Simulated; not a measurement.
A nudged elastic band was laid between two geometries of C₂H₄LiSi (8 atoms, charge -1, multiplicity 1).

Method: RKS B3LYP-D4/def2-SVP.

- movable images: 9
- climbing image: yes
- spring: 5.0 eV/Å²
- optimiser: quadratic models (default)
- start path: IDPP
- force threshold: 0.03 eV/Å
- iteration limit: 27
- end points: relaxed

Initial state:

```xyz
8
Properties=species:S:1:pos:R:3
Li -1.312 2.347 -2.692
C -0.661 1.160 -1.414
Si 0.012 -0.230 -0.691
C 0.318 -0.404 1.212
H 0.507 -1.574 -1.228
H 1.385 -0.581 1.449
H -0.252 -1.244 1.653
H 0.003 0.527 1.711
```

Final state:

```xyz
8
Properties=species:S:1:pos:R:3
Li -1.927 1.758 -2.763
C -0.929 0.885 -1.461
Si 0.329 0.068 -0.651
C 0.223 -0.491 1.199
H 1.723 -0.412 -1.061
H 0.323 -1.588 1.311
H -0.757 -0.189 1.606
H 1.015 -0.031 1.821
```

What changes between the two ends?

No bond is made or broken. The dihedral C2–Si3–C4–H6 goes from -121 to 120°. The two ends are copies of one structure, up to a mirror image or an exchange of like atoms.

Give the energies along the band, and the barrier.

The forces met the threshold. The highest image is number 5 of 0 to 10, 1.1 kcal/mol above the ends, which have the same energy within 2 meV. A vibrational analysis at the climbing image gives one clearly imaginary mode, 151i cm⁻¹: a first-order saddle point. Limits of this set-up: an anion without diffuse functions, the dipole of an ion depends on the origin.

```tsv
image	path coordinate (Å)	energy (kcal/mol)	dihedral C2–Si3–C4–H6 (°)
0	0.00	0.0	-121
1	0.31	0.1	-133
2	0.62	0.4	-145
3	0.92	0.7	-157
4	1.23	1.0	-169
5	1.54	1.1	180
6	1.85	1.0	168
7	2.16	0.7	157
8	2.48	0.4	145
9	2.79	0.1	132
10	3.10	0.0	120
```

What is the geometry of the highest image?


```xyz
8
Properties=species:S:1:pos:R:3
Li -1.876 1.886 -2.725
C -0.935 0.947 -1.427
Si 0.199 -0.094 -0.695
C 0.309 -0.394 1.223
H 1.317 -0.986 -1.238
H 1.117 -1.108 1.471
H -0.637 -0.798 1.623
H 0.507 0.547 1.767
```

What are the harmonic wavenumbers there?

151i, 56, 88, 246, 281, 553, 622, 703, 722, 874, 1128, 1214, 1431, 1438, 1953, 2981, 3066, 3073 cm⁻¹.

The band took 3 iterations and of the order of 6 core-minutes.

Time of the run: 7.5 min on 1 CPU thread of a shared host.
